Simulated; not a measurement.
One start relaxed at several levels (unnamed code in def2-TZVP; the program runs unrestricted): CrH3, multiplicity 4.

```xyz
4

Cr    -0.0284     0.0249    -0.0251
H      1.6883    -0.0273    -0.0119
H     -0.8317     1.4771     0.0191
H     -0.8282    -1.4748     0.0179
```
Charge 0, spin multiplicity 4.

Bonds are judged by distance (1.2 times the sum of covalent radii, 1.32 for bridging hydrogen, 1.5 where pieces are held stiffly; atoms across a flat four-ring of two O, N, S or halogen bridges, and doubly bridged s-block atoms, are not joined).

The multiplicity alone is fixed; the levels may sit in different spatial states.

| level | first stationary point | lowering from it (kcal/mol) | final structure | point group | Cr–H bonds (Å) | lowest mode (cm⁻¹) | rough cost (core-s, shared machine) |
|---|---|---|---|---|---|---|---|
| PBE | minimum | 0.0 | same bonds, pyramidal, angles summing to 319° | C3v | 1.613 to 1.614 | 443 | 40 |
| r2SCAN | minimum | 0.0 | same bonds, pyramidal, angles summing to 317° | C3v | 1.612 | 497 | 50 |
| B3LYP (VWN5) | minimum | 0.0 | same bonds, pyramidal, angles summing to 323° | C3v | 1.617 | 470 | 50 |
| PBE0 | minimum | 0.0 | same bonds, pyramidal, angles summing to 320° | C3v | 1.616 | 461 | 50 |

No other multiplicity that converged ends lower.
PBE: <S²> is 3.87 against 3.75 for a pure state.
r2SCAN: <S²> is 3.91 against 3.75 for a pure state.
B3LYP (VWN5): <S²> is 3.92 against 3.75 for a pure state.
PBE0: <S²> is 3.97 against 3.75 for a pure state.
